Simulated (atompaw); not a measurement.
## Pseudopotential generation for Rh: PAW (atompaw), LDA (PW92), scalar-relativistic.

| Quantity | Value |
| --- | --- |
| Element | Rh |
| Generator | atompaw 4.2.0.5 |
| Type | PAW |
| Functional | LDA (PW92) |
| Relativity | scalar-relativistic |
| Frozen core | [Ar] 3d10 4s2 |
| Valence charge | 15 |
| Reference configuration | 4p6 4d8 5s0.5 5p0 (charge +0.5) |
| Partial waves | 5s (bound): rc 2.60 bohr; 5s channel at 1.25 Ry: rc 2.60 bohr; 4p (bound): rc 1.70 bohr; 5p (bound, empty): rc 2.60 bohr; 4d (bound): rc 2.60 bohr; 4d channel at 3.85 Ry: rc 2.60 bohr |
| Local potential | troulliermartins scheme with l = 3 at 0 Ry, radius 2.05 bohr |
| Core correction | smooth core density matched at 1.50 bohr |
| Augmentation charge | besselshape compensation charge, radius 2.10 bohr; PAW radius 2.60 bohr; waves and projectors: custom polynom vanderbiltortho |

All-electron outer shells of the reference configuration (LDA (PW92), scalar-relativistic, ld1.x):

```tsv
shell	level (eV)	outermost node (bohr)	outermost maximum (bohr)
4s	-86.27	0.47	0.88
4p	-54.26	0.47	0.94
4d	-9.85	0.46	1.15
5s	-7.75	1.19	2.57
5p	-3.53	1.35	3.38
```

What the tests gave:

```
Cutoffs needed                                           : 35 Ry and 50 Ry (the cutoffs (Ry, on a coarse ladder) from which the occupation-weighted sum of valence levels, in a spherical-Bessel basis at the reference potential, stays within 10 and 1 mRy of its value at 400 Ry)
Ghost test                                               : ghost state, extra bound levels that the all-electron valence spectrum of the same l lacks: s at -454.0 eV; a true bound ghost makes a file unfit for plane-wave use (spherical-Bessel basis up to 400 Ry, 20 bohr box)
Lowest eigenvalue of the overlap operator                : 0.03 (s channel)
Overlap eigenvalues printed by atompaw (projector basis) : 0.00287, 0.384, 0.612, 252, 1.14e+03, 8.05e+03
Share of each valence orbital outside the PAW sphere     : 5s 62 %, 4p 0 %, 5p 85 %, 4d 9 %
```

Generation and tests took about 4.5 s on one core of a shared server CPU.
